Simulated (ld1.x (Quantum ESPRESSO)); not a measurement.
## Logarithmic derivatives: tantalum, TM

ld1.x (Quantum ESPRESSO) 7.5 input, shortened:

```
&input
   title='Ta', zed=73., rel=2, dft='PW91', iswitch=3,
   config='[Xe] 4f14 5d3 6s1.75 6p0', rel_dist='average'
 /
 &inputp
   pseudotype=2, tm=.true., lloc=0,
   nlcc=.true., rcore=0.90
 /
3
5P  2  1   6.00   0.00  1.40  1.40  0.0
5D  3  2   3.00   0.00  2.60  2.60  0.0
5S  1  0   2.00   0.00  1.35  1.35  0.0
 &test
   configts(1)='5s2 5p6 5d3 6s1.75 6p0'
 /
```

Open shells are filled in proportion to 2j + 1 (rel_dist='average').

Occupied shells without a wave of their own: 6s. They enter only through the test configuration that unscreens the potential, and ld1.x also counts them in the model core charge.

The phase is arctan(r·u′/u) with u = r·R(r), unwrapped; energies in Ry, scanned from -7 to 5 Ry. A pole is an energy at which the radial function vanishes at the test radius. The pseudo phase is shifted by a multiple of π to meet the all-electron one at the reference energy, and phase errors are pseudo minus all-electron; the curves can meet again beyond the range given. Levels narrower than the energy grid can be missing from the lists of poles.

```json
{"channel": "s", "radius (bohr)": "2.87", "reference energy (Ry)": "-5.48", "poles, all-electron": "-5.47, 1.47", "poles, pseudo": "-5.47, 1.28", "unbroken range about the reference energy with phases within 0.05 rad": "below -0.9", "phase error 1 Ry above the reference energy (rad)": "-0.000"}
{"channel": "p1/2", "radius (bohr)": "2.87", "reference energy (Ry)": "-3.49", "poles, all-electron": "-3.45, 2.56", "poles, pseudo": "-3.45, 2.21", "unbroken range about the reference energy with phases within 0.05 rad": "below -0.3", "phase error 1 Ry above the reference energy (rad)": "-0.001"}
{"channel": "p3/2", "radius (bohr)": "2.87", "reference energy (Ry)": "-2.84", "poles, all-electron": "-2.77, 3.06", "poles, pseudo": "-2.77, 2.97", "unbroken range about the reference energy with phases within 0.05 rad": "the whole range", "phase error 1 Ry above the reference energy (rad)": "-0.000"}
{"channel": "d3/2", "radius (bohr)": "2.87", "reference energy (Ry)": "-0.41", "poles, all-electron": "0.06", "poles, pseudo": "0.06", "unbroken range about the reference energy with phases within 0.05 rad": "below 2.1", "phase error 1 Ry above the reference energy (rad)": "+0.001"}
{"channel": "d5/2", "radius (bohr)": "2.87", "reference energy (Ry)": "-0.37", "poles, all-electron": "0.15", "poles, pseudo": "0.15", "unbroken range about the reference energy with phases within 0.05 rad": "the whole range", "phase error 1 Ry above the reference energy (rad)": "+0.001"}
```

A Bessel basis up to 400 Ry misses an occupied level by 0.05 Ry, so cutoffs and ghosts were not judged. ld1.x takes every shell without a wave as core, so the model core holds the 6s electrons as well and exchange and correlation see them twice. This cancels in the reference configuration, but the file is broken for other ones, and its errors say nothing about a proper core correction.

Phases in the p1/2 channel:

| E (Ry) | all-electron | pseudo |
| --- | --- | --- |
| -7.00 | 1.430 | 1.430 |
| -6.48 | 1.423 | 1.423 |
| -5.96 | 1.416 | 1.416 |
| -5.44 | 1.406 | 1.406 |
| -4.92 | 1.394 | 1.394 |
| -4.40 | 1.377 | 1.377 |
| -3.88 | 1.341 | 1.341 |
| -3.36 | -1.689 | -1.689 |
| -2.84 | -1.778 | -1.779 |
| -2.32 | -1.817 | -1.818 |
| -1.80 | -1.864 | -1.866 |
| -1.28 | -1.937 | -1.941 |
| -0.76 | -2.076 | -2.089 |
| -0.24 | -2.440 | -2.501 |
| 0.28 | -3.518 | -3.683 |
| 0.80 | -4.278 | -4.351 |
| 1.32 | -4.518 | -4.561 |
| 1.84 | -4.627 | -4.663 |
| 2.36 | -4.692 | -4.730 |
| 2.88 | -4.741 | -4.787 |
| 3.40 | -4.785 | -4.850 |
| 3.92 | -4.831 | -4.942 |
| 4.44 | -4.888 | -5.146 |
| 4.96 | -4.977 | -6.037 |

Cost: the run behind this took 4.2 s of wall time on one thread (processor not recorded).
